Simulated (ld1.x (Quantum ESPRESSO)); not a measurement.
# Cutoff test, Ni, ultrasoft

```json
{
 "Element": "nickel",
 "Generator": "ld1.x (Quantum ESPRESSO) 7.5",
 "Type": "ultrasoft",
 "Functional": "BP86",
 "Relativity": "scalar-relativistic",
 "Frozen core": "[Ar]",
 "Valence charge": "10",
 "Reference configuration": "3d8 4s1 4p0 (charge +1)",
 "Partial waves": "4s (bound): rcut 1.55, rcutus 2.15 bohr; 4s channel at 0.6 Ry: rcut 1.55, rcutus 2.15 bohr; 4p (bound, empty): rcut 2.05, rcutus 2.80 bohr; 4p channel at 0.05 Ry: rcut 2.05, rcutus 2.80 bohr; 3d (bound): rcut 0.90, rcutus 1.05 bohr; 3d channel at 0.2 Ry: rcut 0.90, rcutus 1.05 bohr",
 "Local potential": "all-electron potential smoothed inside 2.30 bohr (lloc = -1)",
 "Core correction": "a·sin(br)/r model core inside 1.05 bohr",
 "Augmentation charge": "PSQ, radius 0.95 bohr"
}
```

The pseudo-atom Hamiltonian at the reference potential is diagonalised in spherical Bessel functions j_l(qr) that vanish at 20 bohr, with q² up to the cutoff. All-electron valence levels (Ry): 4s -0.9838, 4p -0.5655, 3d -1.3297.

Q: How do the lowest levels (Ry) of each channel move with the cutoff, and are there ghosts?

A:

```csv
cutoff (Ry),s #1,p #1,d #1,f #1,f #2,Σ f·Δε (mRy)
8,-0.9835,-0.5653,-0.2212,-0.0566,0.0450,8869.0
15,-0.9837,-0.5655,-0.2417,-0.0566,0.0450,8704.7
30,-0.9838,-0.5655,-0.3822,-0.0566,0.0450,7580.3
45,-0.9838,-0.5655,-0.8570,-0.0566,0.0450,3781.6
70,-0.9838,-0.5655,-1.2862,-0.0566,0.0450,348.1
100,-0.9838,-0.5655,-1.3282,-0.0566,0.0450,12.2
160,-0.9838,-0.5655,-1.3295,-0.0566,0.0450,1.7
230,-0.9838,-0.5655,-1.3297,-0.0566,0.0450,0.5
400,-0.9838,-0.5655,-1.3297,-0.0566,0.0450,0.0
```

Result: no extra level below or beside the all-electron valence levels (s, p, d, f tested); 10 mRy is reached at 140 Ry and 1 mRy at 180 Ry.

Time and hardware: the calculation behind this needed 1.9 s (wall time) on one thread (processor not recorded).
